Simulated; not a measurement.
This geometry of C3H7FSSn (13 atoms, charge 0, multiplicity 1) is a first-order saddle point.

Computed with RKS BLYP-D4/def2-SVP.

```xyz
13
Properties=species:S:1:pos:R:3
C -0.460 -1.078 2.230
S -0.665 -1.277 0.405
C 0.713 -0.380 -0.207
C 0.890 -0.045 -1.523
Sn -0.574 2.279 -0.944
F -2.092 1.073 -1.460
H -0.272 -2.062 2.698
H -1.388 -0.641 2.643
H 0.383 -0.396 2.445
H 1.480 -0.114 0.540
H 1.837 0.402 -1.855
H 0.154 -0.320 -2.293
H 0.014 2.525 -2.663
```

Task: Which two structures does it join? (They come from a converged band through this point; their orientation in space is the band's.)

Result: No bond is made or broken. The dihedral H9–C1–S2–C3 goes from -58 to 65°. The two ends are copies of one structure, up to a mirror image or an exchange of like atoms.

First end point:

```xyz
13
Properties=species:S:1:pos:R:3
C -0.172 -1.051 2.180
S -0.158 -1.515 0.399
C 0.838 -0.214 -0.245
C 0.882 0.141 -1.567
Sn -1.200 1.887 -0.753
F -2.335 0.395 -1.458
H -0.726 -1.850 2.706
H -0.695 -0.087 2.325
H 0.857 -0.996 2.584
H 1.511 0.273 0.482
H 1.638 0.854 -1.924
H 0.230 -0.335 -2.313
H -0.650 2.463 -2.402
```

Last end point:

```xyz
13
Properties=species:S:1:pos:R:3
C -0.544 -0.940 2.165
S -0.632 -1.392 0.384
C 0.737 -0.470 -0.231
C 0.917 -0.146 -1.549
Sn -0.521 2.168 -0.755
F -2.059 1.116 -1.494
H 0.442 -1.205 2.595
H -1.330 -1.528 2.675
H -0.746 0.139 2.302
H 1.514 -0.221 0.512
H 1.865 0.292 -1.889
H 0.162 -0.391 -2.310
H 0.214 2.544 -2.390
```

Task: How far does it lie above each of them?

Result: 1.3 kcal/mol above the first and 1.3 kcal/mol above the second. This is the barrier of this one path; another mechanism may lie lower.

Run time: 6.1 min on 2 threads of Arm Neoverse V1, on a shared host, peak memory 0.18 GiB.
